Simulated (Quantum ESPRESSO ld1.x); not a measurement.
The numbers below are computed, except where a source is named.
Es32+, configuration [Kr] 4d10 4f14 5s2 5p5 (the NIST ground configuration). Level of theory: scalar-relativistic Kohn-Sham, LDA (Slater exchange, Perdew-Zunger correlation), spin-polarised, spherical densities, point nucleus; open shells are filled with parallel spins first (ld1.x of Quantum ESPRESSO 7.5).

Unscreened Slater integrals over Kohn-Sham orbitals (eV). They are taken over the spin-up orbitals. Empty in this configuration: 5d.

\begin{tabular}{lr}
integral & value \\ \hline
F0(5p,5p) & 41.015 \\
F2(5p,5p) & 22.048 \\
F0(5p,5s) & 42.760 \\
G1(5p,5s) & 28.124 \\
F0(5p,4f) & 50.042 \\
F2(5p,4f) & 16.604 \\
G2(5p,4f) & 4.9708 \\
G4(5p,4f) & 4.7116 \\
F0(5p,5d) & 39.506 \\
F2(5p,5d) & 20.890 \\
G1(5p,5d) & 26.376 \\
G3(5p,5d) & 16.857 \\
F0(5s,5s) & 44.896 \\
F0(5s,4f) & 53.747 \\
G3(5s,4f) & 6.2573 \\
F0(5s,5d) & 40.990 \\
G2(5s,5d) & 19.177 \\
F0(4f,4f) & 81.727 \\
F2(4f,4f) & 42.828 \\
F4(4f,4f) & 27.825 \\
F6(4f,4f) & 20.317 \\
F0(4f,5d) & 47.452 \\
F2(4f,5d) & 14.761 \\
F4(4f,5d) & 7.5830 \\
G1(4f,5d) & 4.2323 \\
G3(4f,5d) & 4.6010 \\
G5(4f,5d) & 3.9183 \\
F0(5d,5d) & 38.214 \\
F2(5d,5d) & 20.207 \\
F4(5d,5d) & 14.029 \\
\end{tabular}

Derived for the open shells (J is the average intra-shell exchange parameter used in DFT+U). 5p: J = F2/5 = 4.410 eV.

Cost: the calculation behind this took 0.98 s of wall time on one thread (processor not recorded).
